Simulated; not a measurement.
Reactions of CH7GeNSi, SMILES `N=[C]([SiH3])[GeH3]`.

Computed with an electronic-structure code on PBE0-D4/def2-TZVP structures; ΔE is electronic, products minus reactants. CCSD(T)/CBS is the MP2 limit (def2-TZVPP, def2-QZVPP) plus CCSD(T) − MP2 in def2-TZVPP, frozen cores. This one scheme is used for every species. For Br, Ge outer-core shells are correlated without core-valence functions, which leaves a few kJ/mol of doubt a bond. Scalar relativity is left out up to krypton. Each species was taken in one conformer, which may not be the lowest.

```tsv
reaction	MP2/CBS(def2) (kcal/mol)
`N=[C]([SiH3])[GeH3]` + H₂ → GeH₄ + `N=C[SiH3]`	-6.4
`N=[C]([SiH3])[GeH3]` → `[SiH3][GeH]1[CH2][NH]1`	-3.4
`N=[C]([SiH3])[GeH3]` + HCl → `N=[C](Cl)[GeH3]` + SiH₄	4.3
`N=[C]([SiH3])[GeH3]` + `N[SiH2][SiH3]` → `[SiH3][SiH2][NH][GeH3]` + `N=C[SiH3]`	-6.0
`N=[C]([SiH3])[GeH3]` + HBr → `[GeH3][Br]` + `N=C[SiH3]`	-22.5
`N=[C]([SiH3])[GeH3]` + H₂O → `N=C(O)[SiH3]` + GeH₄	-1.9
`N=[C]([SiH3])[GeH3]` + `C=CN[SiH2]Cl` → `C=C[N]([GeH3])[SiH2]Cl` + `N=C[SiH3]`	-7.3
`N=[C]([SiH3])[GeH3]` → `[SiH3]/N=[CH]\[GeH3]`	-9.2
`N=[C]([SiH3])[GeH3]` → `[GeH3][SiH]1CN1`	-10.0
`N=[C]([SiH3])[GeH3]` + NH₃ → `N=[C](N)[GeH3]` + SiH₄	-0.4
```

(1) Give the CCSD(T)/CBS values in the same order. (Estimate.)

Largest T1 diagnostic: 0.014, for `N=C(O)[SiH3]`.

## Answers

(1) The program gave: -8.1, -0.1, 5.2, -6.0, -22.0, -2.5, -6.6, -8.4, -7.4, 0.2 kcal/mol.

Wall-clock times of runs on species here (2 to 14 atoms): PBE0-D4/def2-TZVPP single point (20 runs), 0.05 to 9 s each on 2 to 4 threads, plus one NVIDIA H100 GPU for one of the runs; PBE0-D4/def2-TZVP vibrational analysis (14 runs), 0.15 s to 3 min each on 2 to 4 threads. They ran on various AMD EPYC, Arm Neoverse and Intel Xeon processors (where recorded). Some hosts and some GPUs were shared, and the program was a development build.
